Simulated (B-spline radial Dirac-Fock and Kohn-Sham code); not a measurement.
**M3 emission of Ac³⁺**

System: Ac³⁺ in the configuration [Xe] 4f14 5d10 6s2 6p6.

The run's input, task.json:

```json
{"items": [{
  "Z": 89,
  "q": 3,
  "cfg": [[1, 0, 2], [2, 0, 2], [2, 1, 6], [3, 0, 2], [3, 1, 6], [3, 2, 10], [4, 0, 2], [4, 1, 6], [4, 2, 10], [4, 3, 14], [5, 0, 2], [5, 1, 6], [5, 2, 10], [6, 0, 2], [6, 1, 6]],
  "A": 227,
  "rrms": 5.6697,
  "do": ["binding", "quiet", "decay"],
  "holes": ["K", "L1", "L2", "L3", "M1", "M2", "M3", "M4", "M5", "N1", "N2", "N3", "N4", "N5", "N6", "N7"]
}]}
```

Launch: `python xray_run.py task.json out`

Calculated with an atomic code on a B-spline grid, using independent-particle radiative and Coulomb Auger rates from relativistic LDA hole-state orbitals, with Dirac-Fock energies.

```
 line  multipole  energy (eV)  rate (s⁻¹)  share (%)
M3-M4         E1        550.9    2.29e+11      0.133
M3-M5         E1        701.4    4.52e+12       2.62
M3-N1         E1       2646.5    2.60e+13       15.1
M3-N2         E2       2801.4    8.42e+10     0.0489
M3-N3         E2       2992.7    7.08e+10     0.0411
M3-N4         E1       3241.8    1.28e+13       7.41
M3-N5         E1       3277.3    9.67e+13       56.2
M3-N6         E2       3606.0    2.14e+11      0.124
M3-N7         E2       3614.6    1.27e+12      0.737
M3-O1         E1       3644.1    6.42e+12       3.73
M3-O4         E1       3838.6    2.58e+12       1.50
M3-O5         E1       3844.8    1.99e+13       11.6
M3-P1         E1       3882.9    1.34e+12      0.777
```

The listed lines hold 100.0 % of the radiative rate. The radiative width is 0.113 eV in the length form and 0.113 eV in the velocity form; the two differ because the transition energies are not eigenvalue differences of the potential that gave the orbitals.
